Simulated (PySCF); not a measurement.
## C₆ coefficients of unlike pairs at PBE

Calculated with PySCF 2.14 from the dipole response of each species, C₆(A,B) = (3/π) ∫ α_A(iu) α_B(iu) du, in atomic units, from isotropic polarisabilities. For ions this is the dispersion term alone; charge-induced terms of lower order in 1/R come first.

| species | configuration | basis | relativity | α (bohr³) | C₆ (like pair) |
| --- | --- | --- | --- | --- | --- |
| O | [He] 2s2 2p4 (3P) | x2c-QZVPPall with one added diffuse shell each of s, p, d, f type (8s5p4d3f1g) | spin-free X2C | 5.775 | 17.70 |
| Ar²⁺ | [Ne] 3s2 3p4 (3P) | aug-cc-pwCVTZ (8s7p5d3f) | none | 4.841 | 17.01 |
| C²⁺ | [He] 2s2 (1S) | aug-cc-pVTZ-DK (5s4p3d2f) | spin-free X2C | 4.208 | 6.481 |
| Ra²⁺ | [Rn] (1S) | aug-cc-pVTZ-X2C (10s9p7d4f) | spin-free X2C | 13.61 | 116.9 |

Q: Estimate C₆ for Ra²⁺ with Ar²⁺.

A: The integral gives 44.52. The combination rule 2 C_A C_B / (C_A α_B/α_A + C_B α_A/α_B) gives 44.49 and the geometric mean 44.59.

No spin-orbit coupling is included.

The other pairs:

```
     pair     C₆
  Ar²⁺, O  17.24
Ra²⁺, C²⁺  26.65
C²⁺, Ar²⁺  10.00
  Ra²⁺, O  45.41
   C²⁺, O  10.51
```
